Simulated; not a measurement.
Reactions of CH8O4Si2, SMILES `CO[SiH](O)[SiH](O)O`.

Isolated molecules relaxed with PBE0-D4/def2-TZVP; ΔE leaves out vibrations. CCSD(T)/CBS adds triple-zeta CCSD(T) − MP2 to the extrapolated MP2 energy (def2 sets, frozen cores). This one scheme is used for every species. No spin–orbit coupling; open shells (•) take unrestricted orbitals. Each species was taken in one conformer, which may not be the lowest.

| reaction | HF/CBS(def2) (kcal/mol) |
| --- | --- |
| `CO[SiH](O)[SiH](O)O` + `CS[SiH](O)O` → `O[SiH](O)S[SiH](O)O` + `CO[SiH](C)O` | -40.1 |
| `CO[SiH](O)[SiH](O)O` → `C[O]`• + `O[SiH][SiH](O)O`• | 87.7 |
| `CO[SiH](O)[SiH](O)O` + HCl → `CO[Si@@H](O)[Si@@H](O)Cl` + H₂O | -0.1 |
| `CO[SiH](O)[SiH](O)O` → `CO[SiH](O)O` + `O[SiH]` | 30.8 |
| `CO[SiH](O)[SiH](O)O` → `CO[SiH](O)O[SiH2]O` | -46.9 |
| `CO[SiH](O)[SiH](O)O` + `[SiH3]O[SiH2][SiH3]` → `O[SiH](O)[SiH2][SiH3]` + `CO[SiH](O)O[SiH3]` | -16.1 |
| `CO[SiH](O)[SiH](O)O` + H₂O → `CO[SiH](O)O` + `O[SiH2]O` | -42.4 |
| `CO[SiH](O)[SiH](O)O` + H₂S → `CO[SiH](O)S` + `O[SiH2]O` | -24.9 |
| `CO[SiH](O)[SiH](O)O` + `[SiH3]N[SiH2]Cl` → `O[SiH](O)N[SiH2]Cl` + `CO[SiH](O)[SiH3]` | -10.3 |
| `CO[SiH](O)[SiH](O)O` + SiH₄ → `CO[SiH](O)[SiH3]` + `O[SiH2]O` | -4.5 |

Give the CCSD(T)/CBS values in the same order. (An estimate is asked.)

The program gave: -42.1, 119.0, -2.3, 35.0, -41.2, -16.6, -35.3, -23.1, -12.0, -4.6 kcal/mol.

Largest T1 diagnostic: 0.019, for `C[O]`•.

Wall-clock times of runs on species here (2 to 15 atoms): PBE0-D4/def2-TZVP vibrational analysis (11 runs), 0.8 s to 4.1 min each on 2 to 4 threads; PBE0-D4/def2-TZVP relaxation (22 runs), 0.6 s to 3.1 min each on 2 to 4 threads, plus one NVIDIA H100 GPU for 8 of the runs. They ran on various AMD EPYC and Arm Neoverse processors (where recorded). Some hosts and some GPUs were shared with other jobs. The program was a development build.
